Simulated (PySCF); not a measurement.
Work out the structure from these simulated measurements.

Formula: C7H5NS.

* 13C NMR: chemical shifts (computed TMS as zero) by class: 156.1 (1 C), 155.3 (1 C), 136.3 (1 C), 129.4 (1 C), 126.7 (1 C), 126.6 (1 C), 122.0 (1 C) ppm [GIAO B97-2/pcSseg-1]
* Rotational structure: rotational constants A, B, C: 3.282, 1.305, 0.933 GHz [PBE0-D3(BJ)/def2-SVP]
* UV, first state: lowest singlet excitation: 4.52 eV (274 nm, f = 0.067) [TDDFT PBE0/def2-SVPD]
* Triplet: lowest triplet excitation (Tamm–Dancoff): 3.35 eV [TDA PBE0/def2-SVPD]
* Dipole: 2.82 D [PBE0/def2-SVPD]
* Polarisability: 103.3 au [PBE0/def2-SVPD]
* Valence photoelectron: vertical ionisation energy: 8.56 eV [ΔSCF PBE0/def2-SVPD]
* NMR, other nuclei: isotropic shieldings of nuclei other than C and H, by class: -83 (1 N), 138 (1 S) ppm [GIAO B97-2/pcSseg-1]
* 1H NMR: chemical shifts (computed TMS as zero) by class: 8.78 (1 H), 8.09 (1 H), 7.97 (1 H), 7.52 (1 H), 7.47 (1 H) ppm [GIAO B97-2/pcSseg-1]
* UV, strongest line: among the 10 lowest singlet transitions: S5 at 5.77 eV (215 nm, f = 0.341) [TDDFT PBE0/def2-SVPD]

The electronic properties come from PySCF, for the isolated species, density fitting. Levels stand in brackets. Geometry: PBE0-D3(BJ)/def2-SVP; no solvent, vibrations or thermal averaging. NMR values are class means; diastereotopic atoms form classes of their own.

Problem. Give a SMILES that accounts for the data.

Solution. Numbering: `[cH:1]1[cH:2][cH:3][c:4]2[s:5][n:6][cH:7][c:8]2[cH:9]1`. Its formula, C7H5NS, gives 6 degrees of unsaturation: 2 rings and 4 π bonds in the structure found (Kekulé form). 7 carbons fall into 7 classes; from least to most shielded: ring-fusion aromatic carbon [C4] (156.1 ppm), aromatic CH next to a ring nitrogen [C7] (155.3 ppm), ring-fusion aromatic carbon [C8] (136.3 ppm), aromatic CH carbon [C2] (129.4 ppm), aromatic CH carbon [C9] (126.7 ppm), aromatic CH carbon [C1] (126.6 ppm), aromatic CH carbon [C3] (122.0 ppm). Hydrogen classes from least to most shielded: 1 H on an aromatic CH next to a ring nitrogen, C7 (8.78 ppm), 1 H on an aromatic CH carbon, C9 (8.09 ppm), 1 H on an aromatic CH carbon, C3 (7.97 ppm), 1 H on an aromatic CH carbon, C2 (7.52 ppm), 1 H on an aromatic CH carbon, C1 (7.47 ppm). The other shieldings belong to: -83 ppm, pyridine-type nitrogen [N6]; 138 ppm, ring sulfur [S5]. S1 is mainly HOMO→LUMO (weight 0.89); the largest Löwdin shares of the orbital it empties are 0.33 on the ring sulfur, 0.12 on each of 2 atoms of one kind (aromatic CH carbon) and 0.10 on the aromatic CH next to a ring nitrogen, of the orbital it fills 0.20 on the pyridine-type nitrogen, 0.14 on an aromatic CH carbon, 0.12 on an aromatic CH carbon and 0.12 on the aromatic CH next to a ring nitrogen. The optimised geometry has point group Cs and is an asymmetric top. Structure: 1,2-benzisothiazole, `C1=CC=C2SN=CC2=C1`. Computed isomers that give other values at the same levels: `S=C=Nc1ccccc1` (rotational constant A: 5.571 GHz; this holds for the one conformer computed); `N#CSc1ccccc1` (rotational constant A: 3.150 GHz; this holds for the one conformer computed). The assignments are read from this structure; whether some other isomer fits the data as well wasn't checked.

Wall-clock times with 14 atoms in the input: B97-2/pcSseg-1 NMR shielding, 15 s; PBE0-D3(BJ)/def2-SVP geometry optimisation (3 runs), 34 s to 1.7 min each; TDDFT PBE0/def2-SVPD, 1.7 min. They ran on one thread of Arm Neoverse V1 (where recorded). The times give a sense of scale, and aren't a controlled comparison. Some hosts were shared with other jobs.
